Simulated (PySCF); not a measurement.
**Correlation energy of Db⁹³⁺ (dubnium, charge +93)**

Starting occupation: [Ne] 3s2. All numbers are calculated (PySCF 2.14, X2C-1e with screened-nucleus spin-orbit coupling, Gaussian nucleus, in an even-tempered Gaussian basis (17 s from 44 bohr⁻², ratio 2.4; 15 p from 58 bohr⁻², ratio 2.4; 4 d from 180 bohr⁻², ratio 2.6; 4 f from 280 bohr⁻², ratio 2.6)). Frozen: 1s2; 10 electrons correlated; the 50 highest virtual spinors left out.

MP2 pair energies summed by pair of shells (mhartree):

```tsv
pair	energy	share (%)
3s1/2-3s1/2	-120.15	20.9
2p1/2-2p3/2	-115.32	20.1
2p3/2-2p3/2	-107.02	18.6
2p3/2-3s1/2	-62.51	10.9
2p3/2-2s1/2	-51.51	9.0
2p1/2-2s1/2	-34.38	6.0
2p1/2-2p1/2	-30.22	5.3
2p1/2-3s1/2	-23.65	4.1
2s1/2-2s1/2	-16.28	2.8
2s1/2-3s1/2	-12.80	2.2
```

Total MP2 correlation energy: -573.84 mhartree.

MP2 falls well short for the outer s pair, which is nearly degenerate with np².

At this charge the one-electron X2C treatment keeps the bare 1/r₁₂, with no two-electron picture change or Breit term. The effect here is smaller than on the frozen 1s shell.
